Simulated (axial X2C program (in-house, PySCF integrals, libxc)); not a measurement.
Photoelectron levels of RgF by EOM-IP-CCSD

Computed with an axial X2C code built on PySCF integrals: two-component X2C with atomic mean-field Coulomb and Gaunt terms, Gaussian nuclei, basis Rg dyall-cv3z, F dyall-av3z with contracted cores.

R = 1.824 Å (0.960 times 1.900 Å, the PBE0 minimum at charge 0 for the lowest determinant).

Vertical ionisation energies of RgF to the states of RgF⁺:

```csv
Ω of RgF⁺,vertical IE (eV),above lowest (cm⁻¹),ionised spinor,one-hole weight
3/2,11.163,0,"62% Rg dπ, 17% F pπ, 15% Rg dδ",0.94
5/2,11.645,3885,100% Rg dδ,0.94
```

This point took 32 s on 1 thread of Arm Neoverse N1, with other jobs on the host.

Reference electrons by ω block (each with its −ω partner): 1/2: 32, 3/2: 18, 5/2: 8, 7/2: 2. 18 electrons of RgF correlated (inner shells frozen), 90 natural virtual spinors (a truncated set); levels can be off by some tenths of an eV. Roots sought by Ω: (1/2: 4, 3/2: 3, 5/2: 1); rows need 60 % one-particle weight and stop where some Ω has no more roots. Missing are any skipped roots, higher Ω and states of a further excitation; these come out far too high here and may in truth be low or lowest. T1 of the reference 0.021 (Lee–Taylor). Number of frozen shells: Rg 6 s, 5 p, 3 d, 2 f; F 1 s.
